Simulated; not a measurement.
A set of 12 reactions (ligand exchange), with CCSD(T)/CBS values in kJ/mol:

```tsv
reaction	ΔE
`BC(=C)C[SiH3]` + `C[SiH](O)Br` → `BO[SiH](C)Br` + `C=CC[SiH3]`	-113.4
`BNC(C)C` + `OC[AsH2]` → `B[AsH]CO` + `CC(C)N`	127.8
`[NH2][W](=[O])(=[O])[F]` + `CNC` → `C[N](C)[W](=[O])(=[O])[F]` + NH₃	-25.1
`C[SiH](N)[AlH2]` + HI → `[AlH2][I]` + `C[SiH2]N`	-173.5
`C[CH](F)[InH2]` + `OBF` → `FB[O][InH2]` + `CCF`	-113.4
`N[SiH2]N[SiH](N)F` + `N[SiH](O)O` → `N[Si@H](F)O[Si@@H](N)O` + `N[SiH2]N`	-54.1
`BCB(C)C` + `N[SiH2]CO` → `BN[SiH2]CO` + `CB(C)C`	-114.7
`C[S][GeH2][Cl]` + `N[SiH](Cl)Cl` → `[Cl][GeH2][NH][SiH](Cl)Cl` + CH₃SH	29.1
`[SiH3][NH][AlH][SeH]` + NH₃ → `[NH2][AlH][SeH]` + `N[SiH3]`	14.6
`BNC(F)S` + `C=CN[SiH3]` → `BN([SiH3])C=C` + `NC(F)S`	0.9
`N[SiH](F)BCl` + NH₃ → `N[SiH](N)F` + `BCl`	-96.8
`CC[O][SnH2][CH3]` + `N=CO` → `[CH3][SnH2][O]C=N` + `CCO`	1.9
```

Isolated molecules relaxed with PBE0-D4/def2-TZVP; ΔE leaves out vibrations. CBS: MP2 limit from def2 TZ/QZ plus the TZ coupled-cluster correction, frozen cores. This one scheme is used for every species. DFT in def2-TZVPP. B3LYP here is the variant with VWN-RPA as its local correlation; programs differ in this. def2 core potentials past Kr. For As, Br, Ge, I, In, Se, Sn, W outer-core shells are correlated without core-valence functions, which leaves a few kJ/mol of doubt a bond. Scalar relativity is left out up to krypton. One conformer a species, not always the lowest.

(1) Give the mean, mean absolute and largest difference (level minus CCSD(T)/CBS, kJ/mol) for: PBE-D4, PBE0-D4, B3LYP-D4, ωB97M-V, B2PLYP, PBE0, B3LYP, MP2/def2-TZVPP, SCS-MP2/def2-TZVPP, CCSD/def2-TZVPP, CCSD(T)/def2-TZVPP, HF/def2-QZVPP, MP2/def2-QZVPP, CCSD/CBS(def2). (Estimate.)

The largest T1 diagnostic in the set is 0.022, for `[NH2][W](=[O])(=[O])[F]` (customary mark 0.02).

CCSD(T)/CBS is a level of theory with its own doubt, and the functionals carry their triple-zeta basis error, so these figures describe this set and don't rank the functionals.

Answers

(1) The program gave:
| level | mean | mean absolute | largest |
| --- | --- | --- | --- |
| PBE-D4 | 7.7 | 8.1 | 20.6 |
| PBE0-D4 | 5.2 | 5.5 | 11.8 |
| B3LYP-D4 | 2.5 | 4.2 | 10.8 |
| ωB97M-V | 1.8 | 3.3 | 9.6 |
| B2PLYP | 0.1 | 3.9 | 7.3 |
| PBE0 | 5.0 | 6.0 | 13.1 |
| B3LYP | 2.1 | 6.8 | 14.9 |
| MP2/def2-TZVPP | -1.5 | 2.8 | -8.5 |
| SCS-MP2/def2-TZVPP | -1.9 | 2.9 | -7.8 |
| CCSD/def2-TZVPP | -0.3 | 2.7 | -5.2 |
| CCSD(T)/def2-TZVPP | 0.3 | 1.9 | 6.2 |
| HF/def2-QZVPP | -5.8 | 11.8 | 23.9 |
| MP2/def2-QZVPP | -1.9 | 2.7 | -12.2 |
| CCSD/CBS(def2) | -0.6 | 1.9 | 5.2 |

Wall-clock times of runs on species here (2 to 15 atoms): PBE-D4/def2-TZVPP single point (46 runs), 0.4 to 16 s each on 2 to 4 threads, plus one NVIDIA H100 GPU for 6 of the runs; B97M-V/def2-TZVPP single point (34 runs), 0.9 to 19 s each on 2 to 4 threads, plus one NVIDIA H100 GPU for 2 of the runs; MP2/def2-QZVPP single point (35 runs), 3.5 s to 2.5 min each on 2 to 4 threads, plus one NVIDIA H100 GPU for 6 of the runs; PBE0-D4/def2-TZVP vibrational analysis (34 runs), 3.1 s to 3.6 min each on 2 to 4 threads, plus one NVIDIA H100 GPU for 3 of the runs. They ran on various AMD EPYC, Arm Neoverse and Intel Xeon processors (where recorded). Some hosts and some GPUs were shared, so the times are rough. The program was a development build.
